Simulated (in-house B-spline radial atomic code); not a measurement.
## Cf LVIII (Cf57+): [Kr] 4d5

Computed with a B-spline radial code for spherical atoms: Dirac-Kohn-Sham PBE0, spherical fractional occupations, Fermi nucleus of rms radius 5.84348 fm.

Screening seen three ways: the hydrogenic charge with the same mean radius, Z_r = [3n² - l(l+1)]/(2<r>), the one with the same energy, Z_e = n√(-2ε), and Slater's rules. Values are occupation-weighted means over j. An effective charge above Z reflects the relativistic contraction of the inner shells.

```csv
shell,electrons,ε (eV),<r> (bohr),Z_r,Z_e,Slater
1s,2,-138480,0.0124,120.94,100.89,97.70
2s,2,-29099,0.05113,117.34,92.49,93.85
2p,6,-24737,0.04836,103.38,85.28,93.85
3s,2,-9759.1,0.1322,102.08,80.35,86.75
3p,6,-8529.9,0.1362,91.80,75.12,86.75
3d,10,-7369.1,0.1256,83.63,69.82,76.85
4s,2,-4495.5,0.2682,89.50,72.71,70.25
4p,6,-4041.9,0.2818,81.61,68.94,70.25
4d,5,-3581.1,0.2829,74.23,64.89,60.60
```

The least bound orbital is 4d5/2 at -3548 eV, while the most diffuse is 4p3/2 (<r> = 0.2912 bohr against 0.2859 bohr): energy order and size order differ.

Spin-orbit splittings of the orbital energies (j = l + 1/2 above j = l - 1/2 when positive): 2p 5272 eV, 3p 1270 eV, 3d 249.1 eV, 4p 417.3 eV, 4d 82.1 eV.

For the 1s electron the small component carries 14.8 % of the norm, the zero-frequency Breit interaction raises the level by 639.9 eV, self-energy by 455.6 eV, and vacuum polarisation lowers it by 125.3 eV.

Caution: exact exchange at fractional occupations of open shells leaves self-interaction of up to several eV.

The run behind this took 1.9 s (wall time) on one thread (processor not recorded).
